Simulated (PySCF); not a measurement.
## Correlation energy of Cm⁸⁸⁺ (curium, charge +88)

[He] 2s2 2p4, high-spin 3P determinant. Computed with PySCF 2.14 in an even-tempered Gaussian basis (18 s from 77 bohr⁻², ratio 2.2; 13 p from 100 bohr⁻², ratio 2.2; 5 d from 380 bohr⁻², ratio 2.4; 5 f from 570 bohr⁻², ratio 2.4; 4 g from 850 bohr⁻², ratio 2.4), with scalar relativity by spin-free X2C-1e. Frozen: nothing; 8 electrons correlated; the 8 highest virtual orbitals of each spin left out.

MP2 pair energies summed by pair of shells (mhartree):

```
 pair   energy  share (%)
2s-2p  -112.37       28.9
2p-2p  -102.39       26.4
1s-1s   -83.56       21.5
1s-2p   -40.64       10.5
1s-2s   -30.65        7.9
2s-2s   -18.75        4.8
```

Total MP2 correlation energy: -388.35 mhartree.

At this charge the one-electron X2C treatment keeps the bare 1/r₁₂, with no two-electron picture change or Breit term. That inflates the 1s pair energies well beyond their four-component values; and a scalar Hamiltonian misses the large spin-orbit splitting of the p shells, which matters for ns² → np² pairs.

Spin-orbit coupling is strong in this species, so the high-spin LS determinant is a model state.
